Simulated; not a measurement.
Reactions of FGe2H6N (`[F][GeH2][NH][GeH3]`).

Program: an electronic-structure code. Geometries: PBE0-D4/def2-TZVP. ΔE: electronic, gas phase. CCSD(T)/CBS adds triple-zeta CCSD(T) − MP2 to the extrapolated MP2 energy (def2 sets, frozen cores). This one scheme is used for every species. Double bonds are as drawn, so ΔE can hold a change between cis and trans. Functionals use def2-TZVPP. def2 core potentials past Kr. For Ga, Ge, Te outer-core shells are correlated without core-valence functions, which leaves a few kJ/mol of doubt a bond. Scalar relativity is left out up to krypton. Each species was taken in one conformer, which may not be the lowest.

```tsv
reaction	PBE-D4 (kcal/mol)	CCSD/CBS(def2) (kcal/mol)	ωB97X-V (kcal/mol)
`[F][GeH2][NH][GeH3]` + `C[SiH2][SiH2]S` → `[F][GeH2][SiH2]S` + `C[SiH2][NH][GeH3]`	-6.9	-7.9	-7.3
`[F][GeH2][NH][GeH3]` + H₂S → `[F][GeH2][SH]` + `[NH2][GeH3]`	-6.8	-3.5	-4.4
`[F][GeH2][NH][GeH3]` + CH₃NH₂ → `C[NH][GeH2][F]` + `[NH2][GeH3]`	1.5	2.5	2.1
`[F][GeH2][NH][GeH3]` + `NB(O)Cl` → `NB(Cl)[O][GeH3]` + `[NH2][GeH2][F]`	-2.1	-2.1	-2.7
`[F][GeH2][NH][GeH3]` + `CS[SiH3]` → `CS[SiH2][GeH3]` + `[NH2][GeH2][F]`	-6.8	-2.3	-2.4
`[F][GeH2][NH][GeH3]` + `C/C=N/C` → `C/N=[CH]\[GeH3]` + `C[NH][GeH2][F]`	20.4	23.3	23.0
`[F][GeH2][NH][GeH3]` + `BC` → `C[BH][GeH2][F]` + `[NH2][GeH3]`	5.8	9.7	9.5
`[F][GeH2][NH][GeH3]` + `C[SiH2][GaH2]` → `[F][GeH2][GaH2]` + `C[SiH2][NH][GeH3]`	-10.1	-10.9	-10.6
`[F][GeH2][NH][GeH3]` + `OC[TeH]` → `[GeH3][O]C[TeH]` + `[NH2][GeH2][F]`	-2.2	-2.3	-3.0
`[F][GeH2][NH][GeH3]` + `OCCCF` → `FC[CH2][GeH2][F]` + `OC[NH][GeH3]`	10.4	13.4	12.7
```

(1) Give the CCSD(T)/CBS values in the same order. (Best estimate.)

Largest T1 diagnostic: 0.013, for `[F][GeH2][GaH2]`.

## Answers

(1) The program gave: -7.4, -3.6, 2.5, -2.0, -2.7, 22.9, 9.8, -10.4, -2.2, 13.1 kcal/mol.

Wall times of runs on species here (3 to 13 atoms): PBE-D4/def2-TZVPP single point (25 runs), 0.2 to 3.9 s each on 2 to 4 threads; CCSD(T)/def2-TZVPP single point (25 runs), 0.3 s to 5.7 min each on 2 to 4 threads, plus one NVIDIA H100 GPU for 3 of the runs. They ran on various AMD EPYC, Arm Neoverse and Intel Xeon processors (where recorded). Some hosts and some GPUs were shared, so the times are rough. The program was a development build.
